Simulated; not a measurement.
## What each rung costs, and what it gives

Saddle point of CH$_{4}$F$_{2}$OSi, closed shell (CH₄F₂OSi ([CH3][Si]([OH])([F])[F]) → SiOF₂ ([O][Si]([F])[F]) + CH₄; bonds formed: C2–H4; bonds broken: Si1–C2, O3–H4), PBE0-D4/def2-TZVP structure:

| atom | x (Å) | y (Å) | z (Å) |
| --- | --- | --- | --- |
| Si1 | -0.8229 | 0.1506 | 0.7117 |
| C2 | 0.7863 | -0.1138 | -0.5791 |
| O3 | -1.8925 | -0.1671 | -0.3487 |
| H4 | -0.4764 | -0.2334 | -0.8455 |
| F5 | -0.5602 | 1.5952 | 1.2824 |
| F6 | -0.4697 | -0.8143 | 1.9062 |
| H7 | 1.3178 | -0.8633 | 0.0078 |
| H8 | 1.2394 | 0.8742 | -0.5088 |
| H9 | 0.8783 | -0.4279 | -1.6261 |

Barriers are electronic and count from the start structure reached by relaxing down the imaginary mode.

Basis: as named in each row; cores frozen in the correlated methods. B3LYP uses VWN-RPA correlation. Extrapolation: Hartree–Fock as exp(−7.88 √X), correlation as X^−2.97.

Times are rough, for one single point on 4 threads of a shared host (Intel Xeon).

The estimate by CCSD(T) at an estimated basis limit (MP2 extrapolated from triple and quadruple zeta, plus CCSD(T) − MP2 in triple zeta) is 303.5 kJ/mol.

| method | basis | time (s) | barrier (kJ/mol) | method less estimate |
| --- | --- | --- | --- | --- |
| HF | STO-3G | under 1 | 685.9 | 382.4 |
| PBE-D4 | STO-3G | under 1 | 420.4 | 116.8 |
| SPW92 | def2-SVP | under 1 | 260.7 | -42.8 |
| PBE-D4 | def2-SVP | 1 | 271.7 | -31.9 |
| B3LYP-D4 | 6-31G | 1 | 383.3 | 79.8 |
| PBE0-D4 | def2-SVP | 2 | 302.4 | -1.1 |
| SPW92 | def2-TZVPP | 2 | 252.3 | -51.2 |
| BLYP-D4 | def2-TZVPP | 3 | 277.0 | -26.6 |
| PBE-D4 | def2-TZVPP | 3 | 263.5 | -40.0 |
| BHLYP-D4 | def2-TZVPP | 4 | 328.5 | 24.9 |
| B3LYP-D4 | def2-TZVPP | 5 | 297.9 | -5.6 |
| CAM-B3LYP-D4 | def2-TZVPP | 5 | 305.8 | 2.3 |
| PBE0-D4 | def2-TZVPP | 5 | 291.0 | -12.5 |
| wB97M-V | def2-SVP | 6 | 310.8 | 7.2 |
| r2SCAN-D4 | def2-TZVPP | 6 | 279.9 | -23.6 |
| r2SCAN0-D4 | def2-TZVPP | 6 | 300.0 | -3.6 |
| CCSD(T) | def2-SVP | 7 | 322.2 | 18.7 |
| RPA on PBE | def2-TZVPP | 8 | 299.4 | -4.1 |
| B2PLYP | def2-TZVPP | 8 | 298.0 | -5.6 |
| PBE-QIDH | def2-TZVPP | 8 | 303.3 | -0.2 |
| wB97X-V | def2-TZVPP | 10 | 303.6 | 0.0 |
| B97M-V | def2-TZVPP | 11 | 292.9 | -10.6 |
| wB97M-V | def2-TZVPP | 11 | 299.7 | -3.8 |
| MP2 | def2-QZVPP | 32 | 293.5 | -10.1 |
| CCSD(T) | def2-TZVPP | 120 | 304.8 | 1.3 |

All methods are single points on the PBE0-D4 structures.

No T1 diagnostic of these runs exceeds 0.015.

Labels in which every atom is bracketed show which atoms are joined, not bond orders.
